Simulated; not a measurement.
Reactions of C3H5NSe (`C[Se]CC#N`).

Calculated with an electronic-structure code (gas phase, PBE0-D4/def2-TZVP geometries, no zero-point term in ΔE). CCSD(T)/CBS is the MP2 limit (def2-TZVPP, def2-QZVPP) plus CCSD(T) − MP2 in def2-TZVPP, frozen cores. This one scheme is used for every species. Functionals use def2-TZVPP. B3LYP here is the variant with VWN-RPA as its local correlation; programs differ in this. Triplets are unrestricted, without spin–orbit coupling. For Ga, Ge, Se outer-core shells are correlated without core-valence functions, which leaves a few kJ/mol of doubt a bond. Scalar relativity is left out up to krypton. Each species was taken in one conformer, which may not be the lowest.

```tsv
reaction	B2PLYP (kJ/mol)	B3LYP-D4 (kJ/mol)	r2SCAN-D4 (kJ/mol)	CCSD(T)/CBS(def2) (kJ/mol)
`C[Se]CC#N` + `C#C` → `C#C[Se]C` + `CC#N`	-25	-23	-26	-17
`C[Se]CC#N` + `OCO` → `N#COCO` + `C[Se]C`	69	67	63	79
`C[Se]CC#N` + `[Cl][GaH][Cl]` → `N#[C][Ga]([Cl])[Cl]` + `C[Se]C`	-37	-30	-29	-38
`C[Se]CC#N` + `[CH3][GeH3]` → `[CH3][GeH2][Se]C` + `CC#N`	-109	-109	-110	-109
`C[Se]CC#N` → `C[Se]C#N` + `[CH2]` (triplet)	435	440	423	447
`C[Se]CC#N` + NH₃ → `C[Se]CN` + `C#N`	57	57	58	57
`C[Se]CC#N` + H₂ → `N#CC[SeH]` + CH₄	-62	-59	-56	-55
`C[Se]CC#N` + HCl → `N#CCCl` + `C[SeH]`	42	44	46	48
```

Largest T1 diagnostic: 0.014, for `C#N`.

Wall times of runs on species here (2 to 12 atoms): PBE0-D4/def2-TZVPP single point (22 runs), 0.05 to 8.5 s each; PBE0-D4/def2-TZVP vibrational analysis (19 runs), 0.15 s to 7.1 min each. They ran on 2 to 4 threads of various AMD EPYC, Arm Neoverse and Intel Xeon processors (where recorded). Some hosts were shared with other jobs. The program was a development build.
